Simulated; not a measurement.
At36+, configuration [Kr] 4d10 4f3. Calculated with a radial shooting solver on a logarithmic mesh with Libxc functionals: non-relativistic Kohn-Sham, LDA (Slater exchange, Perdew-Wang correlation), spin-unpolarised, spherical densities, point nucleus; relativity is left out, which matters for an element this heavy.

Radial electron density D(r) = 4 pi r^2 rho(r):

r (bohr)  D(r) (e/bohr)
0.00156           10.35
0.001759          12.72
0.001983          15.57
0.002236          18.96
0.002521          22.97
0.002842          27.65
0.003205          33.05
0.003613          39.21
0.004107          46.60
0.00463           54.23
0.005221          62.41
0.005886          70.95
0.006637          79.56
0.007483          87.87
0.008437          95.43
0.009513          101.8
0.01073           106.5
0.01209           109.2
0.01363           109.8
0.0155            108.5
0.01747           105.9
0.0197            103.1
0.02221           101.4
0.02504           102.2
0.02824           106.5
0.03184           114.5
0.0359            125.7
0.04047           138.0
0.04563           148.7
0.05186           155.4
0.05848           155.4
0.06593           149.7
0.07434           141.0
0.08382           133.6
0.0945            131.2
0.1066            134.8
0.1201            141.3
0.1355            144.5
0.1527            138.6
0.1722            122.0
0.1957            98.04
0.2207            78.93
0.2488            70.24
0.2805            72.08
0.3163            77.59
0.3566            77.91
0.4021            68.37
0.4533            50.96
0.5111            31.77
0.5763            16.35
0.655             6.405
0.7385            2.108
0.8327           0.5420
0.9388           0.1063
1.059           0.01550
1.193          0.001631

D(r) has 4 maxima, at r = 0.0133, 0.0549, 0.134, 0.337 bohr, and minima at 0.0229, 0.0930, 0.257 bohr, inside which lie 1.92, 11.55, 29.84 electrons.

Run time: the calculation behind this needed 0.1 s of wall time on one thread (processor not recorded).
